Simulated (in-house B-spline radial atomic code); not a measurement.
A calculation on the einsteinium ion Es⁺ (with a hole in an inner shell): its settings, and results tabulated from the run. Computed with a B-spline radial code for spherical atoms: Dirac-Kohn-Sham LDA VWN5, spherical fractional occupations, Fermi nucleus of rms radius 5.85048 fm.

In the input, a minus or plus after the letter marks the j = l - 1/2 or j = l + 1/2 subshell.

Command:
```bash
python run_scf.py task.json out
```
Settings (nuclear radius in fm, mass in u):
```
Z                99
configuration    1s2 2s2 2p6 3s2 3p6 3d10 4s2 4p6 4d10 4f-6 4f+7 5s2 5p6 5d10 5f11 6s2 6p6 7s2
hamiltonian      dirac
method           lda,vwn
spin_polarised   False
nucleus          fermi
rms_radius       5.85048
atomic_mass      252.08298
speed_of_light   137.035999084
```

Output (hartree, bohr):
```
 radial grid: 80 intervals, B-splines of order 8, outer radius 60 bohr

 iter        energy (Eh)    residual
    1      -33929.805796    2.18e+00
    2      -33931.323037    2.17e-01
    3      -33932.891015    9.13e-02
    4      -33932.989648    2.90e-02
    5      -33932.962579    3.07e-02
    6      -33932.993387    1.59e-02
    7      -33933.004004    2.05e-03
    8      -33933.004162    2.33e-05
    9      -33933.004162    4.04e-06
   10      -33933.004162    6.92e-07

 total energy                    -33933.00416
 kinetic                           43359.0882
 electron-nucleus                 -89193.0052
 Hartree                           12432.3168
 exchange-correlation               -531.4039

 first-order corrections (not in the total)
   Gaunt                            55.1451
   retardation                      -5.7638
   frequency dependence             -1.4209
   self-energy                      46.9990
   Uehling                         -13.2132
   Wichmann-Kroll                    0.7600
   recoil                            0.0402

 orbital      occ     eigenvalue          <r>       <r^2>       <1/r>     <1/r^2>       <r^4>       r_max    small
 1s1/2      2.000     -5090.8055    0.0122122 0.000211832     140.422     57423.3 1.31766e-07    0.007072  1.51e-01
 2s1/2      2.000      -979.6372    0.0503477   0.0030791     36.1513     9807.03 1.71661e-05     0.04328  3.62e-02
 2p1/2      2.000      -948.7920     0.040263  0.00207858     36.2188     3240.97 9.53605e-06     0.03014  3.65e-02
 2p3/2      4.000      -745.1053    0.0514925  0.00323477     24.8179     848.789 2.06144e-05     0.04003  2.98e-02
 3s1/2      2.000      -254.1423     0.131576   0.0199864     13.0327     2352.43 0.000609183      0.1227  1.26e-02
 3p1/2      2.000      -239.6816     0.122918   0.0177734     12.9667      812.45 0.000507299      0.1129  1.26e-02
 3p3/2      4.000      -191.8524     0.142997   0.0237994     9.93752     216.051 0.000886674      0.1324  1.06e-02
 3d3/2      4.000      -168.9027     0.122736   0.0176824     9.84349     122.617 0.000549958      0.1011  1.05e-02
 3d5/2      6.000      -159.6346     0.128528   0.0192623     9.28273     106.077 0.000641739      0.1062  1.00e-02
 4s1/2      2.000       -68.3044     0.283458   0.0908899      5.6123     665.047   0.0118141      0.2718  4.72e-03
 4p1/2      2.000       -61.5770     0.280238     0.08958     5.51165     228.134   0.0117413      0.2668  4.63e-03
 4p3/2      4.000       -48.5497     0.318443    0.115194     4.47014     61.6649   0.0192347      0.3035  3.87e-03
 4d3/2      4.000       -37.8664     0.311938    0.112068     4.30189     33.8398   0.0191924      0.2899  3.66e-03
 4d5/2      6.000       -35.5304      0.32288    0.119828     4.10382      29.347   0.0218584      0.3001  3.48e-03
 4f5/2      6.000       -21.4817     0.305043    0.108066     3.86932     18.0368   0.0201783      0.2501  3.15e-03
 4f7/2      7.000       -20.8325     0.310225    0.111613     3.79539     17.2754   0.0214488      0.2544  3.08e-03
 5s1/2      2.000       -16.0897      0.57396    0.368663     2.56617     186.816    0.189792       0.551  1.66e-03
 5p1/2      2.000       -13.2949     0.590602    0.392113     2.45853     61.7302    0.218314      0.5617  1.56e-03
 5p3/2      4.000        -9.8732     0.670816    0.505445     2.05431     16.8328    0.363596      0.6347  1.27e-03
 5d3/2      4.000        -5.7542     0.731942    0.608667      1.8399     8.28475     0.55528      0.6709  1.05e-03
 5d5/2      6.000        -5.2411     0.759346    0.655098     1.75885     7.15089    0.644979      0.6938  9.87e-04
 5f5/2      4.714        -0.7225      1.05346     1.34902     1.26511     2.78356     3.81391      0.8149  5.47e-04
 5f7/2      6.286        -0.6472      1.08709     1.44393     1.22767     2.60726     4.48041      0.8314  5.20e-04
 6s1/2      2.000        -2.5864      1.25889     1.77154     1.07229     38.0311     4.52108       1.151  4.05e-04
 6p1/2      2.000        -1.7426      1.39547     2.19158    0.955367     10.8251     7.17576       1.243  3.27e-04
 6p3/2      4.000        -1.1986       1.6584     3.10233    0.779282     2.72378     14.6281       1.453  2.30e-04
 7s1/2      2.000        -0.4111      3.31271     12.2861    0.379088     4.48105     223.248       2.914  5.54e-05
```

Run time, properties included: 2.4 s on 1 thread of Arm Neoverse N1, with other jobs on the host.

For the Dirac Hamiltonian the kinetic term is c α·p + (β - 1)c².
